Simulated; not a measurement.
Reactions of CH₈AlFSi₂ (`F[CH]([AlH2])[SiH2][SiH3]`).

Isolated molecules relaxed with PBE0-D4/def2-TZVP; ΔE leaves out vibrations. CCSD(T)/CBS is the MP2 limit (def2-TZVPP, def2-QZVPP) plus CCSD(T) − MP2 in def2-TZVPP, frozen cores. This one scheme is used for every species, atoms too. DFT in def2-TZVPP. B3LYP here is the variant with VWN-RPA as its local correlation; programs differ in this. Open shells (•) are unrestricted, without spin–orbit coupling. Spin–orbit coupling would lower the free atoms: a little for Al, C, F, Si. For Br outer-core shells are correlated without core-valence functions, so the limit isn't a true one: a few kJ/mol of doubt a bond, and 10 to 20 or more in all where bonds break to atoms. Scalar relativity is left out up to krypton. Each species was taken in one conformer, which may not be the lowest. Close contacts that the SMILES don't draw, and that count in the energies: Al···F 1.96 Å in `F[CH](F)[AlH2]`.

| reaction | B3LYP-D4 (kcal/mol) | CCSD(T)/CBS(def2) (kcal/mol) |
| --- | --- | --- |
| `F[CH]([AlH2])[SiH2][SiH3]` + `Br[SiH]1BC1` → `[SiH3][C@H]1B[Si@@H]1Br` + `F[CH]([AlH2])[SiH3]` | -3.5 | -5.3 |
| `F[CH]([AlH2])[SiH2][SiH3]` + `BN[SiH2]Cl` → `BN([SiH2][SiH3])[SiH2]Cl` + `F[CH2][AlH2]` | -10.7 | -10.9 |
| `F[CH]([AlH2])[SiH2][SiH3]` + H–F → `F[CH](F)[AlH2]` + `[SiH3][SiH3]` | 10.3 | 12.9 |
| `F[CH]([AlH2])[SiH2][SiH3]` + `CC(C)(C)O` → `CC(C)(C)[O][AlH2]` + `FC[SiH2][SiH3]` | -36.2 | -35.3 |
| `F[CH]([AlH2])[SiH2][SiH3]` → `C[SiH2][Al]([F])[SiH3]` | -74.6 | -77.7 |
| `F[CH]([AlH2])[SiH2][SiH3]` + `C=C=CCC` → `C=C=C[SiH2][SiH3]` + `CC[CH](F)[AlH2]` | -4.4 | -4.6 |
| `F[CH]([AlH2])[SiH2][SiH3]` + `[NH2][AlH2]` → `[AlH2][NH][SiH2][SiH3]` + `F[CH2][AlH2]` | -12.8 | -12.9 |
| `F[CH]([AlH2])[SiH2][SiH3]` + `O[SiH2][AlH2]` → `[AlH2][O][SiH2][AlH2]` + `FC[SiH2][SiH3]` | -41.5 | -41.0 |
| `F[CH]([AlH2])[SiH2][SiH3]` → `F[CH]([SiH3])[AlH][SiH3]` | -1.2 | -1.5 |
| `F[CH]([AlH2])[SiH2][SiH3]` → Al• + C• + F• + 8 H• + 2 Si• | 935.8 | 938.1 |

Largest T1 diagnostic: 0.018, for Al•.

Wall-clock times of runs on species here (2 to 17 atoms): PBE0-D4/def2-TZVPP single point (22 runs), 0.15 to 11 s each on 2 to 4 threads, plus one NVIDIA H100 GPU for 2 of the runs; MP2/def2-QZVPP single point (20 runs), 8 to 50 s each on 2 to 4 threads, plus one NVIDIA H100 GPU for 2 of the runs; CCSD(T)/def2-QZVPP single point (2 runs), 0.75 to 77 s each on 2 threads; CCSD(T)/def2-TZVPP single point (22 runs), 0.25 s to 17 min each on 2 to 4 threads, plus one NVIDIA H100 GPU for 2 of the runs. They ran on various AMD EPYC and Arm Neoverse processors (where recorded). Some hosts and some GPUs were shared with other jobs. The program was a development build.
